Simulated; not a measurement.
Ionisation of the curium ion Cm33+, [Kr] 4d10 4f14 5s2 5p1, to [Kr] 4d10 4f14 5s2 as the strength of local exchange is varied. All-electron calculation, non-relativistic Kohn-Sham, Slater X-alpha exchange (alpha = 2/3 is LDA exchange), no correlation, spin-polarised, spherical densities, point nucleus; open shells are filled with parallel spins first (spin-orbit coupling, left out, can overturn this in heavy ions); relativity is left out, which matters for an element this heavy. Program: a radial shooting solver on a logarithmic mesh with Libxc functionals.

| alpha | E(Cm33+) (hartree) | exchange (hartree) | IE (eV) | -e of the level emptied (eV) | <r> of it (bohr) |
|---|---|---|---|---|---|
| 0.602 | -27844.7263 | -368.2497 | 1061.4 | 1044.4 (5p) | 0.6441 |
| 0.667 | -27884.5116 | -408.5064 | 1065.9 | 1049.0 (5p) | 0.6425 |
| 0.685 | -27895.5376 | -419.6715 | 1067.2 | 1050.2 (5p) | 0.6420 |
| 0.696 | -27902.2776 | -426.4982 | 1067.9 | 1051.0 (5p) | 0.6418 |
| 0.73 | -27923.1189 | -447.6165 | 1070.3 | 1053.4 (5p) | 0.6409 |
| 0.832 | -27985.7220 | -511.1299 | 1077.3 | 1060.7 (5p) | 0.6384 |

NIST Atomic Spectra Database: 1180 +/- 60 eV (theoretical). The central value is not met in this range of alpha. Relativity is left out here, which matters for elements this heavy. Open shells are spherical and high-spin; term and fine-structure splittings are not resolved.

Cost: 12 timed runs behind this took 0.35 to 0.39 s of wall time each (median 0.37 s), on one thread (processor not recorded).
